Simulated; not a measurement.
The gradient vanishes at this geometry of HfBr4.

```xyz
5

Hf     0.0000     0.0000     0.0000
Br     1.9605    -0.5371    -1.4269
Br     0.7436     0.2964     2.3510
Br    -1.0592     2.0975    -0.8040
Br    -1.6450    -1.8568    -0.1201
```
Charge 0, spin multiplicity 1.

### Question
A frequency calculation with PBE/def2-TZVP with def2 ECPs, unrestricted as run follows. What does it show?

### Answer
Minimum. Vibrational wavenumbers (cm⁻¹): 60, 60, 67, 67, 67, 225, 266, 266, 266. No other multiplicity that converged ends lower. At this point <S²> = 0.00. Spin–orbit coupling is left out, which matters for heavy atoms.
